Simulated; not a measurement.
Total energies of CH8AlGeN (`[CH3][AlH][GeH2][NH2]`).

```xyz
12

C     0.1193   -1.9714   -0.9446
Al    1.2339   -0.6642   -0.0121
Ge    0.2613    1.4920    0.7963
N    -1.5598    1.7423    0.4736
H    -0.9151   -1.6460   -1.0755
H     0.1077   -2.9218   -0.3993
H     0.5328   -2.1927   -1.9348
H     2.7755   -0.9940    0.2283
H     0.9454    2.7170    0.1447
H     0.4167    1.6646    2.3258
H    -2.1343    1.0329    0.9110
H    -1.7834    1.7414   -0.5136
```

The species carries charge 0 and has multiplicity 1. Correlated methods include outer-core shells of Ge, which these sets cover unevenly. Scalar relativity is left out up to krypton. The structure was optimised at the PBE0-D4/def2-TZVP level. It is one conformer, not always the lowest. Basis def2-TZVPP, the Gaussian-basis code of the program.

RPA on PBE orbitals: Hartree–Fock energy of these orbitals -2414.25069 Eh, correlation -1.24811 Eh (frozen core).

```tsv
functional	energy without D4 (Eh)	D4 term (kJ/mol)
LDA (SPW92)	-2412.06707	–
PBE	-2416.56887	-20.7
revPBE	-2416.91301	-56.5
BLYP	-2417.16237	-44.0
r2SCAN	-2417.06163	-5.3
B97M-V	-2416.70656	–
B3LYP	-2417.23673	-33.3
r2SCAN0	-2417.02794	-6.3
HSE06 (plane-wave form)	-2416.65050	-16.8
BHLYP	-2417.07643	-27.9
CAM-B3LYP	-2417.23111	-18.4
LC-ωPBE	-2416.74650	–
ωB97X-V	-2416.89730	–
PBE-QIDH	-2416.23419	–
```

Give the same for PBE0, r2SCANh, ωB97M-V, B2PLYP. (Best estimate.)

The program gave:
```csv
functional,energy without D4 (Eh),D4 term (kJ/mol)
PBE0,-2416.66208,-17.8
r2SCANh,-2417.04760,-5.7
ωB97M-V,-2416.96111,–
B2PLYP,-2416.58297,–
```

B3LYP takes the VWN-RPA correlation (the form of Gaussian; ORCA's B3LYP/G). HSE06 is the plane-wave form, built on full-range PBE exchange. The double hybrids freeze the cores in their second-order part.

LC-ωPBE has ω = 0.4 bohr⁻¹.

Wall-clock times of runs on this molecule (12 atoms): LC-wPBE/def2-TZVPP single point, 3.3 s; PBE0-D4/def2-TZVPP single point, 4 s; wB97X-V/def2-TZVPP single point, 10 s; wB97M-V/def2-TZVPP single point, 15 s; PBE0-D4/def2-TZVP relaxation, 2.4 min; PBE0-D4/def2-TZVP vibrational analysis, 3 min. They ran on 4 threads of Arm Neoverse V2. The hosts were shared, so the times are rough. The program was a development build.
